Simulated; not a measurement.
Results of a calculation; reference values are marked as such.
All-electron atom: Ca2+ in [Ne] 3s2 3p4 4p2 (not the ground configuration). Level of theory: non-relativistic Kohn-Sham, OLYP, spin-polarised, spherical densities, point nucleus; open shells are filled with parallel spins first (a radial shooting solver on a logarithmic mesh with Libxc functionals).

Normalised radial functions P(r) = r R(r), r in bohr:

```
   r/bohr * 2p up, o 3s down, + 4p up (the largest magnitude, 1.69, reaches the edge; | marks zero, & curves that meet)
 0.007205                             & o
  0.01066                             &  o
  0.01591                             +* o
  0.02354                             + * o
  0.03512                             +  * o
  0.05197                             |+   o*
  0.07692                             | +o       *
   0.1147                            o| +               *
   0.1698                       o     |  +                    *
   0.2533                    o        |  +                       *
   0.3749                        o    |+                     *
   0.5593                          +  |     o      *
   0.8278                        +    |    *          o
    1.225                           + |*             o
    1.828                             *    + o
    2.705                             *o        +
    4.035                             &       +
    5.971                             & +
    8.908                             &
```

2p up: eigenvalue -373.88 eV, 0 radial nodes, <r> = 0.327 bohr, 90 % of the charge inside 0.539 bohr. 3s down: eigenvalue -76.197 eV, 2 radial nodes at r = 0.102, 0.451 bohr, <r> = 1.12 bohr, 90 % of the charge inside 1.65 bohr. 4p up: eigenvalue -16.346 eV, 2 radial nodes at r = 0.404, 1.42 bohr, <r> = 3.20 bohr, 90 % of the charge inside 4.57 bohr.

The run behind this took 0.1 s (wall time) on one thread of Arm Neoverse V2. The host was shared with other jobs.
